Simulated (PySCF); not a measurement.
This PySCF input asks for the NMR shieldings of `[SiH3][Si@]1(Br)[SiH2][C@@H](Br)[SiH2]1`, CH8Br2Si4; the geometry comes from GFN2-xTB.

```python
import basis_set_exchange as bse
import numpy as np
from pyscf import gto, dft
from pyscf.prop import nmr

atoms = """
Si    2.538508    1.006793    0.862118
Si    0.904449   -0.432777    0.021219
Br    2.021550   -2.390292   -0.461835
Si   -0.584523    0.117480   -1.747065
C    -1.927310    0.093573   -0.349145
Br   -3.694956   -0.577866   -0.940459
Si   -1.149593   -0.911905    1.114335
H     1.863980    2.266111    1.180931
H     3.591092    1.263347   -0.118949
H     3.152773    0.476946    2.077838
H    -0.520936    1.431610   -2.391758
H    -0.909484   -0.877292   -2.767094
H    -2.143322    1.113171   -0.022737
H    -1.676358   -2.274816    1.116139
H    -1.470284   -0.296093    2.404550
"""
names = dict.fromkeys(["Si", "Br", "C", "H"], "pcSseg-1")
basis = {el: gto.basis.parse(bse.get_basis(n, elements=[el], fmt="nwchem")) for el, n in names.items()}
mol = gto.M(atom=atoms, basis=basis, charge=0, verbose=0)
mf = dft.RKS(mol, xc="PBE0")
mf.grids.level = 2
mf.grids.alignment = dft.numint.BLKSIZE   # the property module wants whole blocks of grid points
mf.conv_tol = 1e-9
mf.kernel()

calc = nmr.RKS(mf)   # GIAO
C = mf.mo_coeff
Co = C[:, mf.mo_occ > 0]
resp = mf.gen_response(singlet=True, hermi=2)
def vind(x):   # induced exchange potential for any number of trial vectors
    d = np.einsum("pi,xij,qj->xpq", C, 2 * x.reshape(-1, C.shape[1], Co.shape[1]), Co, optimize=True)
    return np.einsum("xpq,pi,qj->xij", resp(d - d.transpose(0, 2, 1)), C, Co, optimize=True).ravel()
mo1, _ = nmr.rhf.solve_mo1(calc, with_cphf=vind)
sigma = calc.kernel(mo1)
for i, s in enumerate(sigma):   # ppm
    print("%2d %-2s %9.2f" % (i, mol.atom_pure_symbol(i), np.trace(s) / 3))
```

Q: Give the expected output.

A: 
```
 0 Si    450.17
 1 Si    345.72
 2 Br   2753.78
 3 Si    370.28
 4 C     163.58
 5 Br   2061.45
 6 Si    370.21
 7 H      28.01
 8 H      27.84
 9 H      27.84
10 H      26.64
11 H      26.69
12 H      28.62
13 H      26.69
14 H      26.64
```

These numbers come from an equivalent density-fitted implementation of the same equations, which agrees with the script to about 0.01 ppm for H and up to a few tenths of a ppm for heavy atoms, so last digits may differ.

Relativistic effects, spin–orbit coupling among them, are left out; they matter for Br and for the light atoms bonded to it.

Size and cost of the density-fitted run: 235 basis functions, 59 s wall time on 1 thread of an Arm Neoverse V2, shared host; peak memory 1.1 GiB.
